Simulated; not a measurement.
The numbers below are computed, except where a source is named.
All-electron atom: Np IX in [Hg] 5f1 6p4.

Code: a radial shooting solver on a logarithmic mesh with Libxc functionals. Model: scalar-relativistic Kohn-Sham, SCAN, spin-polarised, spherical densities, finite nucleus; open shells are filled with parallel spins first (spin-orbit coupling, left out, can overturn this in heavy ions); meta-GGA in the generalised Kohn-Sham scheme; Fermi nuclear charge, rms radius 5.7436 fm.

Energy parts (eV):
| part | energy |
|---|---|
| total | -782011.26 |
| kinetic | 922752.12 |
| electron-nucleus | -1972763.40 |
| Hartree | 281022.16 |
| exchange-correlation | -13022.14 |

Orbitals (lengths in bohr, moments of r in powers of bohr):
orbital  occ.  eigenvalue (eV)      <r^2>
1s up       1        -119264.1  0.0002540
1s down     1        -119263.9  0.0002540
2s up       1        -22521.64   0.003786
2s down     1        -22521.55   0.003786
2p up       3        -18666.88   0.003405
2p down     3        -18666.76   0.003405
3s up       1        -5808.174    0.02423
3s down     1        -5807.951    0.02423
3p up       3        -4736.425    0.02610
3p down     3        -4736.175    0.02610
3d up       5        -3816.824    0.02179
3d down     5        -3816.580    0.02179
4s up       1        -1581.831     0.1115
4s down     1        -1581.608     0.1115
4p up       3        -1230.405     0.1304
4p down     3        -1230.199     0.1304
4d up       5        -879.7148     0.1423
4d down     5        -879.4420     0.1422
4f up       7        -511.4993     0.1408
4f down     7        -511.1109     0.1407
5s up       1        -439.4291     0.4739
5s down     1        -439.0617     0.4745
5p up       3        -329.7021     0.5980
5p down     3        -329.2995     0.5970
5d up       5        -213.6093     0.8106
5d down     5        -212.6447     0.8037
6s up       1        -149.6281      2.001
6s down     1        -145.8821      1.983
6p up       3        -117.8311      2.619
6p down     1        -114.1369      2.654
5f up       1        -105.2554      1.468

The highest occupied level is 5f up at -105.26 eV. The density falls to 0.001 e/bohr^3 at r = 2.93 bohr.

Empty levels of this run are not shown, since the potential may be unsettled where no density lies.

The calculation behind this took 0.36 s on one thread (processor not recorded).
